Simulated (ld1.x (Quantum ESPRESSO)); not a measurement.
## Po (Z = 84): one change to a TM potential, before and after

| Item | Value |
| --- | --- |
| Element | polonium (Po) |
| Generator | ld1.x (Quantum ESPRESSO) 7.5 |
| Type | norm-conserving Troullier–Martins (Kleinman–Bylander form) |
| Functional | Wu–Cohen |
| Relativity | fully relativistic |
| Frozen core | [Xe] 4f14 5d10 |
| Valence charge | 6 |
| Reference configuration | 6s2 6p1 (charge +3) |
| Partial waves | 6p (bound): rc 2.25 bohr; 6d channel at -0.1 Ry: rc 2.15 bohr; 6s (bound): rc 1.55 bohr |
| Local potential | the s channel |
| Core correction | Bessel-smoothed model core inside 1.50 bohr |

Open shells are filled in proportion to 2j + 1 (rel_dist='average').

All-electron outer shells of the reference configuration (Wu–Cohen, scalar-relativistic, ld1.x):

```
shell  level (eV)  outermost node (bohr)  outermost maximum (bohr)
   6s      -43.79                   0.95                      1.74
   6p      -30.06                   1.10                      2.10
```

Change: reference 6s2 6p4.

Cutoffs: the cutoffs (Ry, on a coarse ladder) from which the occupation-weighted sum of valence levels, in a spherical-Bessel basis at the reference potential, stays within 10 and 1 mRy of its value at 400 Ry; they do not see the model core or the augmentation charge, which bear on the density cutoff. Errors are all-electron minus pseudo energies relative to the spin-unpolarised reference configuration.

**Question.** What does the change do?

**Answer.** The potential gets neither clearly harder nor softer (50 Ry and 100 Ry → 50 Ry and 100 Ry); a bound ghost appears in d, which as a rule spoils a file; the range in which the s phases agree widens (upper end -0.2 → 1.8); the range in which the p1/2 phases agree widens (upper end 2.2 → 4.2).

```csv
quantity,base,changed
"cutoff, loose",50 Ry,50 Ry
"cutoff, tight",100 Ry,100 Ry
loose cutoff by channel (10 mRy a level),"p 15 Ry, s 35 Ry","p 12 Ry, s 35 Ry"
bound ghosts,none,"d3/2, d5/2"
"largest error over its own tests, meV",-121,-410
s: phases at 2.46 bohr within 0.05 rad from the reference energy up to (Ry; the scan ends near 5),-0.2,1.8
p1/2: phases at 2.46 bohr within 0.05 rad from the reference energy up to (Ry; the scan ends near 5),2.2,4.2
p3/2: phases at 2.46 bohr within 0.05 rad from the reference energy up to (Ry; the scan ends near 5),1.9,3.7
d3/2: phases at 2.46 bohr within 0.05 rad from the reference energy up to (Ry; the scan ends near 5),2.6,0.7
d5/2: phases at 2.46 bohr within 0.05 rad from the reference energy up to (Ry; the scan ends near 5),2.1,0.7
```

 A true bound ghost makes a file unfit for plane-wave use even where its test errors are small: the radial tests pick states by their node count and pass the ghost by.

The phases are scanned on a grid, which can step over a narrow ghost, so a range of agreement may be shorter than given.

Cost: of two timed runs behind this, the shorter took 2.1 s of wall time and the longer 2.8 s, on one thread (processor not recorded).
